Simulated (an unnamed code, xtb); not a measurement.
One start relaxed at several levels (xtb for GFN2-xTB, else the unnamed code in def2-TZVP; the unnamed code runs unrestricted): H7Si3 (intended: SMILES [SiH3][SiH][SiH3]), every atom displaced at random, sigma 0.20 A.

```xyz
10

Si    -0.3201     1.5598    -0.9138
Si    -0.1602    -0.4591    -0.3791
Si     0.3116    -1.5432     1.7117
H      0.9898     2.5941    -1.7966
H     -0.6941     2.4398    -0.3163
H     -1.4021     1.6172    -2.1228
H      0.5612    -1.2614    -1.8436
H      1.6787    -2.1196     1.6522
H     -0.6214    -2.4255     1.8951
H     -0.3434    -0.4023     2.1132
```
Charge 0, spin multiplicity 2.

Bonds are judged by distance (1.2 times the sum of covalent radii, 1.32 for bridging hydrogen, 1.5 where pieces are held stiffly; atoms across a flat four-ring of two O, N, S or halogen bridges, and doubly bridged s-block atoms, are not joined).

The multiplicity alone is fixed; the levels may sit in different spatial states.

```json
[
 {"level": "GFN2-xTB", "first stationary point": "minimum", "lowering from it (kcal/mol)": "0.0", "final structure": "same bonds", "point group": "Cs", "Si–Si bonds (Å)": "2.294", "Si–H bonds (Å)": "1.467 to 1.480", "lowest mode (cm⁻¹)": "54", "rough cost (core-s, shared machine)": "-"},
 {"level": "PBE", "first stationary point": "minimum", "lowering from it (kcal/mol)": "0.0", "final structure": "same bonds", "point group": "Cs", "Si–Si bonds (Å)": "2.334", "Si–H bonds (Å)": "1.496 to 1.502", "lowest mode (cm⁻¹)": "68", "rough cost (core-s, shared machine)": "300"},
 {"level": "B3LYP (VWN5)", "first stationary point": "minimum", "lowering from it (kcal/mol)": "0.0", "final structure": "same bonds", "point group": "Cs", "Si–Si bonds (Å)": "?", "Si–H bonds (Å)": "?", "lowest mode (cm⁻¹)": "74", "rough cost (core-s, shared machine)": "400"}
]
```

Question: Estimate the withheld B3LYP (VWN5) entries.

Answer: 
- B3LYP (VWN5), Si–Si bonds (Å): 2.339
- B3LYP (VWN5), Si–H bonds (Å): 1.483 to 1.489

GFN2-xTB: This xTB method has no spin polarisation; the multiplicity only sets the occupations.
PBE, B3LYP (VWN5): At the end point <S²> = 0.75.
